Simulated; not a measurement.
Reactions of C2H3F3Sn, SMILES `C=[CH][Sn]([F])([F])[F]`.

Isolated molecules relaxed with PBE0-D4/def2-TZVP; ΔE leaves out vibrations. CCSD(T)/CBS is the MP2 limit (def2-TZVPP, def2-QZVPP) plus CCSD(T) − MP2 in def2-TZVPP, frozen cores. This one scheme is used for every species. Functionals use def2-TZVPP. def2 core potentials past Kr. For I, Se, Sn outer-core shells are correlated without core-valence functions, which leaves a few kJ/mol of doubt a bond. Scalar relativity is left out up to krypton. Each species was taken in one conformer, which may not be the lowest.

```tsv
reaction	ωB97X-V (kJ/mol)
`C=[CH][Sn]([F])([F])[F]` + `OC[SeH]` → `[F][Sn]([F])([F])[SeH]` + `C=CCO`	-93
`C=[CH][Sn]([F])([F])[F]` + `[CH3][AlH][SiH3]` → `[F][SnH]([F])[F]` + `C=[CH][Al]([CH3])[SiH3]`	-13
`C=[CH][Sn]([F])([F])[F]` + `BO` → `BOC=C` + `[F][SnH]([F])[F]`	54
`C=[CH][Sn]([F])([F])[F]` + HI → `[F][Sn]([F])([F])[I]` + `C=C`	-95
`C=[CH][Sn]([F])([F])[F]` + `OBO` → `C=COBO` + `[F][SnH]([F])[F]`	64
`C=[CH][Sn]([F])([F])[F]` + `O[SiH3]` → `[F][Sn]([F])([F])[O][SiH3]` + `C=C`	-21
```

Task: Give the CCSD(T)/CBS values in the same order. (Estimate.)

Result: the program gave: -93, -10, 67, -100, 79, -23 kJ/mol.

Largest T1 diagnostic: 0.015, for `[F][SnH]([F])[F]`.

Wall-clock times of runs on species here (2 to 14 atoms): PBE0-D4/def2-TZVPP single point (16 runs), 0.35 to 4.9 s each; PBE0-D4/def2-TZVP vibrational analysis (14 runs), 3.6 s to 2.9 min each. They ran on 2 to 8 threads of various AMD EPYC and Arm Neoverse processors (where recorded). Some hosts were shared with other jobs. The program was a development build.
